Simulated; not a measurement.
Pulling on the Pb1–H2 bond in ClHPb (SMILES [Cl][PbH]) (multiplicity 1 held, fragments rigid). Energies count from the point at 1.863 Å.
Geometry at that point (charge 0, multiplicity 1):
```tsv
atom	x (Å)	y (Å)	z (Å)
Pb	-0.2182	-0.2125	0.2936
H	-1.3777	-0.8869	-0.9989
Cl	1.1333	1.0773	-1.3574
```

Restricted levels (R-, RO-) in cc, def2 and unpolarised 6-31G sets keep to the state of the molecule at rest. Active spaces are followed from a long bond inwards. Curves can end on different states.

Cores are frozen in the correlated methods. Filled d and f shells under p-block atoms count as core.

Programs: an electronic-structure code. Values without a source in brackets are computed. In def2 rows elements past Kr take small-core potentials, without spin–orbit coupling.

R-PBE/def2-TZVPP gives 341.4 kJ/mol for the energy at R = 5.961 Å.

Where do these levels fall relative to PBE: R-r2SCAN/def2-TZVPP, R-wB97X-V/def2-TZVPP, R-MP2/def2-TZVPP, R-CCSD(T)/def2-TZVPP, SC-NEVPT2 on CASSCF(2,2)/def2-TZVPP, FIC-MRCISD+Q on CASSCF(2,2)/def2-TZVPP.

R-r2SCAN/def2-TZVPP 31.6; R-wB97X-V/def2-TZVPP 170.4; R-MP2/def2-TZVPP 7.7; R-CCSD(T)/def2-TZVPP -162.2; SC-NEVPT2 on CASSCF(2,2)/def2-TZVPP -106.9; FIC-MRCISD+Q on CASSCF(2,2)/def2-TZVPP -93.2 kJ/mol. 3 of 6 lie above PBE; the widest gap is to R-wB97X-V/def2-TZVPP. R-CCSD(T) lies well below both multireference levels because restricted coupled cluster turns over as the bond breaks: its value here is a failure of the method, not the bond's true energy.

Doubts at one or more of the structures used: a restricted determinant that unrestricted orbitals would lower (R-PBE/def2-TZVPP, R-r2SCAN/def2-TZVPP, R-wB97X-V/def2-TZVPP, R-MP2/def2-TZVPP, R-CCSD(T)/def2-TZVPP); other coupled-cluster roots lie near (R-CCSD(T)/def2-TZVPP); T1 above 0.05 (R-CCSD(T)/def2-TZVPP).
